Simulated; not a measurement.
**Match the barriers**

Saddle point of C$_{3}$H$_{9}$B, singlet (C₃H₉B ([CH3][BH][CH2][CH3]) → CH₃B ([BH][CH2]) + C₂H₆ (CC); bonds formed: C2–H5; bonds broken: B1–C2, C4–H5), PBE0-D4/def2-TZVP structure:

```xyz
13
angstrom
B -0.2615 1.0323 0.3349
C 0.5801 -0.4948 0.0958
C -0.2452 -1.7360 0.3728
C -0.0219 2.0565 -0.6468
H -0.2350 0.3174 -0.7089
H -1.0433 0.9540 1.2287
H 1.2114 -0.6109 -0.7927
H 1.2786 -0.2914 0.9131
H 0.3945 -2.6136 0.4872
H -0.8274 -1.6186 1.2881
H -0.9479 -1.9392 -0.4392
H 0.6699 1.9385 -1.4782
H -0.5521 3.0056 -0.6550
```

Program: an electronic-structure code. Basis: def2-TZVPP, with def2-QZVPP for the basis limit. Cores are frozen in the correlated methods. Extrapolation: Hartree–Fock as exp(−7.88 √X), correlation as X^−2.97. Four methods, as single points on the PBE0-D4 structures, gave these electronic barriers from the start structure: 2.461, 2.587, 2.963, 3.500 eV.

Problem. The methods were, in alphabetical order, BHLYP-D4, BLYP-D4, HF, PBE0-D4. Which gave which? (Judge from chemistry; the calculation decides.)

Solution. The calculation gives: BLYP-D4 2.461; PBE0-D4 2.587; BHLYP-D4 2.963; HF 3.500 eV. For comparison, CCSD(T) at an estimated basis limit (MP2 extrapolated from triple and quadruple zeta, plus CCSD(T) − MP2 in triple zeta) gives 2.666 eV.

No T1 diagnostic of these runs exceeds 0.011.

Labels in which every atom is bracketed show which atoms are joined, not bond orders.

For scale, one of the runs: CCSD(T)/def2-TZVPP, 250 basis functions, launched by `dft run in.yaml --threads 4 --pin off --events-out ev --progress --plain --max-ram 9574MiB`. Time: 2.2 min of wall clock on 4 CPU threads of an Intel Xeon; the host was shared. Peak host memory: 5.5 GiB.
